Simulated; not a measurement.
Relaxation of CH$_{6}$B$_{2}$F$_{2}$GeO (13 atoms, charge 0, multiplicity 1), to a largest force component of 0.02 eV/Å in at most 50 steps.

The calculation used an electronic-structure code, RHF/def2-SVP.

```xyz
13
Properties=species:S:1:pos:R:3:forces:R:3
B -2.007 0.664 -0.506 -0.80 1.95 -1.27
O -0.948 0.844 0.443 3.72 0.98 3.76
C 0.222 0.373 -0.145 -4.82 0.62 3.81
Ge 0.489 -1.554 0.101 -2.72 -2.44 -0.74
B 1.476 1.052 0.605 3.27 4.48 1.18
F 2.426 1.872 -0.119 -3.09 -3.20 2.93
F 1.641 0.925 2.058 -0.63 0.15 -6.06
H -2.270 1.610 -1.265 0.36 -0.44 0.72
H -2.704 -0.258 -0.488 -1.51 -0.75 1.06
H -1.127 0.097 -1.029 3.93 -2.23 -5.47
H -0.736 -2.276 -0.645 1.17 0.44 0.47
H 1.802 -2.033 -0.431 0.70 0.03 -0.16
H 0.265 -1.884 1.596 0.41 0.41 -0.22
```

Where does it end, and by what steps?

It converged. After 34 steps the energy has fallen by 8.520 eV; F7 moved furthest, 1.69 Å. Parted: B1–H10 (1.17 → 2.70 Å). Joined: C3–H10 (1.64 → 1.10 Å).

| step | energy less start (eV) | largest force component (eV/Å) | accepted |
| --- | --- | --- | --- |
| 0 | 0.0000 | 6.059 | yes |
| 2 | -4.3233 | 0.858 | yes |
| 4 | -5.3523 | 2.456 | yes |
| 6 | -6.5870 | 2.649 | yes |
| 8 | -7.1741 | 1.681 | yes |
| 10 | -7.4604 | 1.966 | yes |
| 12 | -7.7020 | 1.187 | yes |
| 14 | -7.9082 | 1.083 | yes |
| 16 | -8.1805 | 1.352 | yes |
| 18 | -8.4356 | 0.535 | yes |
| 20 | -8.4764 | 0.624 | yes |
| 22 | -8.5035 | 0.328 | yes |
| 24 | -8.5134 | 0.057 | yes |
| 26 | -8.5163 | 0.042 | yes |
| 28 | -8.5173 | 0.165 | no |
| 30 | -8.5191 | 0.048 | yes |
| 32 | -8.5194 | 0.049 | yes |
| 34 | -8.5196 | 0.014 | yes |

```xyz
13
Properties=species:S:1:pos:R:3
B -2.129 1.043 -0.314
O -1.299 0.082 0.113
C 0.066 -0.003 -0.246
Ge 0.650 -1.868 0.173
B 0.959 1.078 0.454
F 2.239 1.151 0.179
F 0.482 1.922 1.330
H -1.732 1.894 -1.071
H -3.264 1.013 0.068
H 0.191 0.106 -1.329
H -0.320 -2.821 -0.527
H 2.077 -2.081 -0.343
H 0.605 -2.082 1.690
```

Run time: 95 s on 2 threads of Intel(R) Xeon(R) 6975P-C (Granite Rapids), on a shared host, peak memory 0.46 GiB.
